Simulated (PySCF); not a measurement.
Cost against size for one kind of job: GIAO PBE0/pcSseg-1 NMR shielding, non-relativistic, gas phase in PySCF; work: shieldings, ring-centre shieldings, charges and field gradients. Hardware: an Arm Neoverse N1 with one thread, shared host. Other jobs ran on the host; a repeat could differ by tens of per cent or more. Peak memory is the resident size of the whole Python process, interpreter and libraries included.

```
            species (SMILES)  atoms  electrons  basis functions  SCF cycles  wall time  peak memory
            O=CC1=C(B(F)F)C1     11         58              151          14       32 s     0.70 GiB
                  FBc1ccoc1F     11         58              151          14       29 s     0.70 GiB
         B[SiH2]c1cc(=O)c1=O     13         64              168          15       45 s     0.76 GiB
          N#CC#CC1=CC[SiH2]1     13         62              168          15       38 s     0.92 GiB
     BrC1=CC=[O+][AlH2-][O]1     11         86              170          13       43 s     0.73 GiB
    C#C[C@@]1(Br)C=C1O[SiH3]     13         92              192          13       58 s     0.79 GiB
   C#C[C@@H]1C(=O)C[Si@H]1Br     13         92              192          13       60 s     0.90 GiB
            FBC1=CCC[C@H]1Br     15         86              195          12       65 s      1.0 GiB
              FC1=CB(Br)CCC1     15         86              195          12          ?            ?
                CNB1CBOC=CO1     18         66              198          14       54 s     0.91 GiB
              B[AsH]Bc1cccs1     15         90              202          12       66 s     0.87 GiB
O=C[C@@H]1C[C@]1(Cl)CO[SiH3]     18         86              212          14       82 s      1.0 GiB
```

Estimate the withheld figures.

`FC1=CB(Br)CCC1`: 62 s, 1.0 GiB.

Which species took longest, and how many times the shortest run?

`O=C[C@@H]1C[C@]1(Cl)CO[SiH3]`, at 82 s: about 2.8 times the shortest (29 s).
